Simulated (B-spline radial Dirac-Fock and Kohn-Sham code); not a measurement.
## Rf 6s: cross section and angular parameters

System: neutral rutherfordium, [Rn] 5f14 6d2 7s2 (predicted ground configuration); threshold 82.15 eV (orbital energy of the model). Calculated with a radial atomic solver, using Dirac-Hartree-Slater photoionisation with a Latter tail; cross sections with all multipoles, angular parameters from the dipole term and its interference with E2.

Input of the calculation (task.json; shells as n, l, electrons):

```json
{"items": [{
  "Z": 104,
  "q": 0,
  "cfg": [[1, 0, 2], [2, 0, 2], [2, 1, 6], [3, 0, 2], [3, 1, 6], [3, 2, 10], [4, 0, 2], [4, 1, 6], [4, 2, 10], [4, 3, 14], [5, 0, 2], [5, 1, 6], [5, 2, 10], [5, 3, 14], [6, 0, 2], [6, 1, 6], [6, 2, 2], [7, 0, 2]],
  "A": 267,
  "rrms": 5.9532,
  "do": "xps",
  "hv": [86.2, 100, 106.0, 130.0, 153.0, 160.0, 200, 222.0, 297.0, 520.0, 600, 696.0, 705.0, 800, 1253.6, 1420.0, 1520.0, 1540.0, 2830.0, 3200.0, 3640.0, 4100.0, 5830.0, 6000, 8047.8, 9251.7, 10900.0, 11100.0, 11800.0, 11900.0]
}]}
```

Launch: `python xray2_run.py task.json out`

```csv
hν (eV),σ (kb),β,γ
100,239,-0.197,0.242
106,201,-0.297,0.211
130,118,-0.606,0.091
153,80.2,-0.740,0.009
160,72.8,-0.759,-0.010
200,47.5,-0.721,-0.067
222,39.7,-0.645,-0.070
297,25.6,-0.314,-0.014
520,11.9,0.341,0.245
600,9.87,0.488,0.319
696,8.11,0.629,0.399
705,7.98,0.640,0.406
800,6.72,0.747,0.472
1253.6,3.59,1.048,0.670
1420,2.99,1.115,0.713
1520,2.71,1.149,0.733
1540,2.66,1.155,0.737
2830,1.04,1.383,0.789
3200,0.857,1.419,0.771
3640,0.699,1.454,0.743
4100,0.577,1.485,0.709
5830,0.321,1.559,0.546
6000,0.306,1.565,0.529
8047.8,0.184,1.613,0.337
9251.7,?,?,?
10900,0.108,1.655,0.121
11100,0.105,1.657,0.108
11800,0.0937,1.665,0.066
11900,0.0923,1.666,0.060
```

Q: Give the values at Ga Kα (9251.7 eV).

A: σ = 0.144 kb, β = 1.633, γ = 0.238.
